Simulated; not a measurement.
Excited configurations of Cm III: one electron is placed in a higher orbital outside [Rn] 5f7. The ground configuration is [Rn] 5f8. Calculated with a radial shooting solver on a logarithmic mesh with Libxc functionals: scalar-relativistic Kohn-Sham, r2SCAN, spin-polarised, spherical densities, finite nucleus; open shells are filled with parallel spins first (spin-orbit coupling, left out, can overturn this in heavy ions); meta-GGA in the generalised Kohn-Sham scheme; Fermi nuclear charge, rms radius 5.8153 fm. Excitation = E - E(ground); binding = E(ion) - E, where the ion is the core of charge +3; n* = 3/sqrt(2 binding) in atomic units, and the quantum defect is n - n*.

outer orbital	excitation (eV)	binding (eV)	n*	eigenvalue (eV)	<r> (bohr)
6d	1.175	19.023	2.537	-14.968	2.533
6f	12.527	7.671	3.995	-6.133	5.923
7s	0.209	19.990	2.475	-17.273	3.257
7p	5.869	14.330	2.923	-12.264	4.182
7d	11.101	9.098	3.669	-7.635	5.991
7f	15.159	5.040	4.929	-4.205	10.30

The Delta-SCF ionisation energy is 20.198 eV (NIST Atomic Spectra Database: 20.1 eV, semi-empirical). Self-interaction in the functional shifts the binding energies and quantum defects, so they are the method's values and not measured ones. Open shells are spherical and high-spin; term and fine-structure splittings are not resolved. Spin-orbit splitting is averaged out at the scalar-relativistic level.

Cost: 8 timed runs behind this needed 0.22 to 0.28 s of wall time each (median 0.24 s), on one thread (processor not recorded).
